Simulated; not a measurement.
Stepwise reaction of `NB(O[SiH3])O[SiH3]` with methanol, as a gas-phase model of exchange steps in deposition or etching. ΔE in kJ/mol.

Gas-phase electronic energies from the program, PBE0-D4/def2-TZVP geometries. CCSD(T)/CBS is the MP2 limit (def2-TZVPP, def2-QZVPP) plus CCSD(T) − MP2 in def2-TZVPP, frozen cores. This one scheme is used for every species. Functionals use def2-TZVPP. B3LYP here is the variant with VWN-RPA as its local correlation; programs differ in this. Each species was taken in one conformer, which may not be the lowest.

| step | reaction | PBE-D4 | B3LYP-D4 | ωB97M-V | CCSD(T)/CBS |
| --- | --- | --- | --- | --- | --- |
| 2 | `COB(N)O[SiH3]` + CH₃OH → `COB(N)OC` + `O[SiH3]` | 2.3 | 5.4 | 2.6 | 3.6 |

**Question.** Give the row of step 1, `NB(O[SiH3])O[SiH3]` + CH₃OH → `COB(N)O[SiH3]` + `O[SiH3]`. (Estimate.)

**Answer.** The program gave:
```json
{"step": "1", "reaction": "`NB(O[SiH3])O[SiH3]` + CH₃OH → `COB(N)O[SiH3]` + `O[SiH3]`", "PBE-D4": "0.3", "B3LYP-D4": "2.9", "ωB97M-V": "0.4", "CCSD(T)/CBS": "0.4"}
```

**Question.** By hand: ΔE of the 2 steps together at CCSD(T)/CBS.

**Answer.** (0.4) + (3.6) = 4.0 kJ/mol, or 2.0 kJ/mol a step.

In ΔE the steps differ by no more than 3.2 kJ/mol. PBE-D4 differs from CCSD(T)/CBS by -1.3 to -0.1 kJ/mol a step. Isolated molecules leave out the surface, adducts and barriers. Largest T1 diagnostic: 0.012.

Wall-clock times of runs on species here (6 to 14 atoms): PBE-D4/def2-TZVPP single point (5 runs), 1.1 to 5.5 s each on 2 to 8 threads, plus one NVIDIA H100 GPU for 2 of the runs; CCSD(T)/def2-QZVPP single point, 87 s on 2 threads. They ran on AMD EPYC 7R13 or Arm Neoverse V1 (where recorded). Some hosts and some GPUs were shared with other jobs. The program was a development build.
